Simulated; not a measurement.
All-electron atom: Er+ in [Xe] 4f12 5d1 (not the ground configuration). Calculated with a radial shooting solver on a logarithmic mesh with Libxc functionals: Dirac Kohn-Sham, PBE, spin-unpolarised, spherical densities, finite nucleus; open shells are shared between the two j in proportion to 2j + 1; Fermi nuclear charge, rms radius 5.2516 fm.

Normalised radial functions P(r) = r R(r) (large component), r in bohr:

```
   r/bohr * 4f5/2, o 6s1/2 (the largest magnitude, 1.07, reaches the edge; | marks zero, & curves that meet)
 0.001387                             &
 0.002224                             *o
 0.003565                             *o
 0.005761                             *o
 0.009237                             *o
  0.01481                             *o
  0.02374                             &
  0.03837                            o*
  0.06151                           o |*
  0.09861                             o  *
   0.1581                             |  o    *
   0.2555                             o                 *
   0.4096                         o   |                          *
   0.6567                             | o                       *
    1.053                             |      o          *
    1.701                          o  |        *
    2.728               o             |  *
    4.373                 o           |*
    7.011                         o   *
    11.33                             &
```

4f5/2: eigenvalue -8.805 eV, 0 radial nodes, <r> = 0.820 bohr, 90 % of the charge inside 1.44 bohr. 6s1/2 (empty): eigenvalue -8.391 eV, 5 radial nodes at r = 0.0246, 0.0975, 0.253, 0.589, 1.52 bohr, <r> = 3.72 bohr, 90 % of the charge inside 5.47 bohr.

Timing: the calculation behind this took 0.19 s of wall time on one thread (processor not recorded).
